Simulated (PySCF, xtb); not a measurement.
1-butanol (C₄H₁₀O), SMILES C(CO)CC.

GFN2-xTB in xtb at its own geometry gives an orbital gap of 12.11 eV and a dipole moment of 1.69 D.

The structure is a stationary point at TPSSh-D3(BJ)/def2-SVP. Other conformers were not sampled.

Q: What does PySCF with CAM-B3LYP/def2-TZVP give? (The exact figures need the calculation; the answer reports its results.)

A: gap 11.15 eV (levels -9.29 and 1.86 eV), dipole 1.59 D.
